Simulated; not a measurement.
Two isomers of C2H7AlBClO: A = `[CH3][Al]([CH3])[O]BCl`, B = `[BH2][Al]([Cl])[CH2]OC`.

Program: an electronic-structure code. Geometries: PBE0-D4/def2-TZVP. ΔE: electronic, gas phase. CCSD(T)/CBS adds triple-zeta CCSD(T) − MP2 to the extrapolated MP2 energy (def2 sets, frozen cores). Functionals use def2-TZVPP. B3LYP here is the variant with VWN-RPA as its local correlation; programs differ in this. One conformer a species, not always the lowest. Close contacts that the SMILES don't draw, and that count in the energies: Cl···Al 2.55 Å in `[CH3][Al]([CH3])[O]BCl`.

A:

```xyz
13

C     1.222   -0.378   -1.532
Al   -0.076    0.076   -0.160
C    -0.579    1.867    0.404
O    -1.307   -1.197    0.171
B    -0.928   -1.820    1.248
Cl    0.670   -1.145    1.954
H     2.153    0.182   -1.406
H     0.837   -0.134   -2.528
H     1.468   -1.443   -1.530
H    -1.188    1.858    1.311
H     0.300    2.489    0.597
H    -1.160    2.372   -0.375
H    -1.413   -2.726    1.846
```

B:

Z-matrix (Å, degrees):
```
C
O 1 1.412
Al 1 1.990 2 115.9
H 1 1.104 2 110.7 3 127.7
H 1 1.098 2 106.5 3 -118.6
C 2 1.397 1 112.2 3 -72.1
Cl 3 2.114 1 118.1 2 -10.4
B 3 2.119 1 126.6 2 173.1
H 6 1.102 2 111.7 1 59.5
H 6 1.090 2 107.8 1 178.5
H 6 1.100 2 111.5 1 -61.8
H 8 1.199 3 122.6 1 86.1
H 8 1.199 3 122.5 1 -94.4
```

Problem. Which isomer does CCSD(T)/CBS put lower? Give the gap. (An estimate is asked.)

Solution. Computed: A, by 472.6 kJ/mol.

Problem. Give E(B) − E(A) in kJ/mol with B3LYP-D4, HF/def2-TZVPP, ωB97M-V, CCSD/def2-TZVPP, PBE0-D4, B2PLYP, PBE-D4. (An estimate is asked.)

Solution. Computed: B3LYP-D4 460.9, HF/def2-TZVPP 439.5, ωB97M-V 475.1, CCSD/def2-TZVPP 463.8, PBE0-D4 461.9, B2PLYP 470.2, PBE-D4 458.5. None reverses the order clearly.

Largest T1 diagnostic: 0.012.

From PBE to PBE0 (25 % exact exchange), in def2-TZVPP and without D4, E(B) − E(A) moves by +3.8 kJ/mol. The D4 term adds +3.6 kJ/mol with B3LYP and +1.9 kJ/mol with PBE0; it sums over pairs of atoms, weighted by their polarisabilities, and B3LYP, whose exchange is more repulsive, gets the larger term.

Wall-clock times of runs on species here (13 atoms): PBE0-D4/def2-TZVPP single point (2 runs), 2.1 to 3.2 s each; B3LYP-D4/def2-TZVPP single point (2 runs), 2.5 to 2.9 s each; PBE-D4/def2-TZVPP single point (2 runs), 2.8 to 3 s each; wB97M-V/def2-TZVPP single point (2 runs), 3.3 to 6 s each; CCSD(T)/def2-TZVPP single point (2 runs), 4.3 to 6.5 s each; PBE0-D4/def2-TZVP relaxation (2 runs), 27 s to 2.2 min each. They ran on one NVIDIA H100 GPU, with 2 threads of AMD EPYC 7R13. The hosts and some GPUs were shared, and the program was a development build.
